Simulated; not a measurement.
Reactions of C2H6MgO (`C[O][Mg][CH3]`).

Gas-phase electronic energies from the program, PBE0-D4/def2-TZVP geometries. CCSD(T)/CBS adds triple-zeta CCSD(T) − MP2 to the extrapolated MP2 energy (def2 sets, frozen cores). This one scheme is used for every species. Functionals use def2-TZVPP. Triplets are unrestricted, without spin–orbit coupling. def2 core potentials past Kr. For Br, I, Mg, Sn outer-core shells are correlated without core-valence functions, which leaves a few kJ/mol of doubt a bond. Scalar relativity is left out up to krypton. Each species was taken in one conformer, which may not be the lowest.

```csv
reaction,CCSD(T)/CBS(def2) (kcal/mol)
`C[O][Mg][CH3]` → `[CH2]` (triplet) + `C[O][MgH]`,112.5
`C[O][Mg][CH3]` + HBr → `[CH3][Mg][Br]` + CH₃OH,-21.9
`C[O][Mg][CH3]` + `NBCl` → `CNBCl` + `C[O][MgH]`,?
`C[O][Mg][CH3]` + `[NH2][Sn][Br]` → `[CH3][Mg][Br]` + `C[O][Sn][NH2]`,-0.7
`C[O][Mg][CH3]` + `BrI` → `C[O][Mg][Br]` + `CI`,-50.1
`C[O][Mg][CH3]` + `CCCC(C(C)=O)C(C)=O` → `C[CH2][Mg][O]C` + `CCC(C(C)=O)C(C)=O`,?
`C[O][Mg][CH3]` + H₂S → `C[O][Mg][SH]` + CH₄,-35.0
`C[O][Mg][CH3]` + `BNCS` → `C[O][Mg][SH]` + `BNCC`,?
`C[O][Mg][CH3]` + `CO[SiH2]S[SiH2]O` → `CO[SiH2]S[SiH2]OC` + `[CH3][Mg][OH]`,3.0
`C[O][Mg][CH3]` + H₂ → `C[O][MgH]` + CH₄,-7.8
```

**Question.** Fill in the missing values. (Best estimate.)

**Answer.** Computed: `C[O][Mg][CH3]` + `NBCl` → `CNBCl` + `C[O][MgH]`: +15.8 kcal/mol; `C[O][Mg][CH3]` + `CCCC(C(C)=O)C(C)=O` → `C[CH2][Mg][O]C` + `CCC(C(C)=O)C(C)=O`: +5.7 kcal/mol; `C[O][Mg][CH3]` + `BNCS` → `C[O][Mg][SH]` + `BNCC`: -36.8 kcal/mol.

Largest T1 diagnostic: 0.017, for `C[O][Sn][NH2]`.

Wall times of runs on species here (2 to 24 atoms): PBE0-D4/def2-TZVPP single point (25 runs), 0.05 to 16 s each on 2 to 5 threads, plus one NVIDIA H100 GPU for 4 of the runs; PBE0-D4/def2-TZVP vibrational analysis (21 runs), 0.15 s to 2.9 min each on 2 to 4 threads. They ran on various AMD EPYC, Arm Neoverse and Intel Xeon processors (where recorded). Some hosts and some GPUs were shared with other jobs. The program was a development build.
